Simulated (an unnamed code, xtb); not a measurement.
# A geometry optimisation of CH6ClSi2 with r2SCAN-D4/def2-SVP

The starting geometry of this gas-phase doublet has its atoms placed at random.

```
atom    x (Å)    y (Å)    z (Å)
   C   0.4994  -0.8110   0.5421
  Cl  -0.4414  -0.2133   1.7590
  Si  -0.2797   1.6672   0.0205
  Si   2.1236   0.5726  -0.3837
   H   0.4763  -0.0555  -1.3179
   H  -1.3864   1.8916   0.8508
   H   1.5393  -1.0046  -0.5300
   H   1.7830   1.3422   0.7522
   H  -1.4971   1.9961  -0.3857
   H  -0.5739   0.9615  -1.1541
```

Q: One run relaxed it with r2SCAN-D4/def2-SVP. What is a likely outcome?

A: It ends as `[SiH3][SiH]CCl`. Distances that change by over a tenth: C1–Cl2 (1.65 → 1.82 Å), Cl2–Si3 (2.57 → 3.78 Å), Si3–H9 (1.32 → 1.49 Å). Contacts that open: Si4–H7 (1.69 → 2.54 Å). Contacts that close: C1–Si4 (2.33 → 1.90 Å), C1–H5 (2.01 → 1.10 Å), C1–H7 (1.51 → 1.10 Å), Si3–Si4 (2.67 → 2.34 Å).

The energy falls by 14.86 eV over 22 steps:

```tsv
step	E − E(last) (eV)
1	14.861
3	9.330
6	5.139
8	2.646
10	1.036
13	0.222
15	0.045
17	0.004
20	0.001
22	0.000
```

Final geometry (Å):

| atom | x (Å) | y (Å) | z (Å) |
| --- | --- | --- | --- |
| C | 1.0969 | -0.8693 | -0.0061 |
| Cl | 0.1331 | -1.1953 | 1.5031 |
| Si | -0.9028 | 1.9767 | -0.2660 |
| Si | 1.2256 | 1.0108 | -0.2563 |
| H | 0.5701 | -1.3656 | -0.8341 |
| H | -1.4804 | 2.1004 | 1.1076 |
| H | 2.0781 | -1.3493 | 0.1235 |
| H | 2.1617 | 1.5883 | 0.7594 |
| H | -0.8432 | 3.3377 | -0.8808 |
| H | -1.7961 | 1.1124 | -1.0970 |

From the same start GFN2-xTB reaches the same bonding as this run.

From so rough a start the end depends on the optimiser's path, so another program may land elsewhere. The end wasn't checked by frequencies. Open shells are spin-unrestricted. Run with the unnamed code, 97 s on 2 threads of Intel(R) Xeon(R) 6975P-C (Granite Rapids), with other jobs on the host.
